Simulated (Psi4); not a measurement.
Someone meant to run MP2/STO-3G (Psi4) on vinyl fluoride (C2H3F), singlet, at a GFN2-xTB geometry.

Here is a job for Psi4.
```
memory 2 GB

molecule mol {
0 1
  C    -0.000238    0.434500    0.000818
  C     1.180883   -0.142518   -0.007434
  F    -1.138499   -0.276021    0.006390
  H    -0.195829    1.497287    0.004003
  H     1.281838   -1.213290   -0.010060
  H     2.076615    0.448298   -0.011760
}

set basis sto-3g
set reference rhf
set maxiter 4

energy('mp2')
print_variables()
```

It wrote (shortened):

```
   -------------------------
    Total      18      18
   -------------------------

  ==> Iterations <==

                           Total Energy        Delta E     RMS |[F,P]|

   @DF-RHF iter SAD:  -172.61745538541888   -1.72617e+02   0.00000e+00
   @DF-RHF iter   1:  -174.48447921832638   -1.86702e+00   1.40095e-02 ADIIS/DIIS
   @DF-RHF iter   2:  -174.52736785201728   -4.28886e-02   4.78077e-03 ADIIS/DIIS
   @DF-RHF iter   3:  -174.53178985868090   -4.42201e-03   1.10824e-03 ADIIS/DIIS
   @DF-RHF iter   4:  -174.53224413570837   -4.54277e-04   4.10520e-04 ADIIS/DIIS

PsiException: Could not converge SCF iterations in 4 iterations.

  Failed to converge.

Traceback (most recent call last):
  File "psi4", line 375, in <module>
  File "<string>", line 28, in <module>
  File "site-packages/psi4/driver/driver.py", line 533, in energy
  File "site-packages/psi4/driver/procrouting/proc.py", line 167, in select_mp2
  File "site-packages/psi4/driver/procrouting/proc.py", line 4366, in run_dfmp2
  File "site-packages/psi4/driver/procrouting/proc.py", line 2047, in scf_helper
  File "site-packages/psi4/driver/procrouting/scf_proc/scf_iterator.py", line 93, in scf_compute_energy
  File "site-packages/psi4/driver/procrouting/scf_proc/scf_iterator.py", line 86, in scf_compute_energy
  File "site-packages/psi4/driver/procrouting/scf_proc/scf_iterator.py", line 609, in scf_iterate

psi4.driver.p4util.exceptions.SCFConvergenceError: Could not converge SCF iterations in 4 iterations.

Printing out the relevant lines from the Psithon --> Python processed input file:
    ""","mol")
    core.IO.set_default_namespace("mol")
    core.set_global_option("BASIS", "sto-3g")
    core.set_global_option("REFERENCE", "rhf")
    core.set_global_option("MAXITER", 4)
--> energy('mp2')
    print_variables()

!-----------------------------------------------------!
!                                                     !
!  Could not converge SCF iterations in 4 iterations. !
!                                                     !
!-----------------------------------------------------!
```

Q: Why isn't this the intended calculation, and what should change?

A: maxiter is too small. The run doesn't converge: `Could not converge SCF iterations in 4 iterations.`. Mend: leave the default.
```diff
 set reference rhf
-set maxiter 4
```
The mended run converges to -174.66593 Eh.
